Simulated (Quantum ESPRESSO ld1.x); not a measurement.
U V, configuration [Rn] 5f2. Calculated with ld1.x of Quantum ESPRESSO 7.5: Dirac Kohn-Sham, PBEsol, spin-unpolarised, spherical densities, point nucleus; open shells are shared between the two j in proportion to 2j + 1.

Unscreened Slater integrals over Kohn-Sham orbitals (cm^-1). Large and small components are both included. Empty in this configuration: 6d3/2.

integral          value
F0(5f7/2,5f7/2)  148410
F2(5f7/2,5f7/2)   74298
F4(5f7/2,5f7/2)   48455
F6(5f7/2,5f7/2)   35520
F0(5f7/2,5f5/2)  149850
F2(5f7/2,5f5/2)   75007
F4(5f7/2,5f5/2)   48924
G2(5f7/2,5f5/2)   74931
G4(5f7/2,5f5/2)   48883
G6(5f7/2,5f5/2)   35840
F0(5f7/2,6p3/2)  122890
F2(5f7/2,6p3/2)   56575
G2(5f7/2,6p3/2)   38526
G4(5f7/2,6p3/2)   28558
F0(5f7/2,6p1/2)  132800
G4(5f7/2,6p1/2)   35796
F0(5f7/2,6d3/2)  101650
F2(5f7/2,6d3/2)   39280
G3(5f7/2,6d3/2)   18850
G5(5f7/2,6d3/2)   14355
F0(5f5/2,5f5/2)  151330
F2(5f5/2,5f5/2)   75776
F4(5f5/2,5f5/2)   49444
F0(5f5/2,6p3/2)  123590
F2(5f5/2,6p3/2)   56247
G2(5f5/2,6p3/2)   37429
G4(5f5/2,6p3/2)   27877
F0(5f5/2,6p1/2)  133710
G2(5f5/2,6p1/2)   48557
F0(5f5/2,6d3/2)  102030
F2(5f5/2,6d3/2)   38762
G1(5f5/2,6d3/2)   23426
G3(5f5/2,6d3/2)   18117
F0(6p3/2,6p3/2)  110630
F2(6p3/2,6p3/2)   61015
F0(6p3/2,6p1/2)  116490
G2(6p3/2,6p1/2)   60768
F0(6p3/2,6d3/2)   95327
F2(6p3/2,6d3/2)   49112
G1(6p3/2,6d3/2)   57328
G3(6p3/2,6d3/2)   36367
F0(6p1/2,6p1/2)  123970
F0(6p1/2,6d3/2)   98462
G1(6p1/2,6d3/2)   47067
F0(6d3/2,6d3/2)   85871
F2(6d3/2,6d3/2)   46899

The run behind this took 1.1 s of wall time on one thread (processor not recorded).
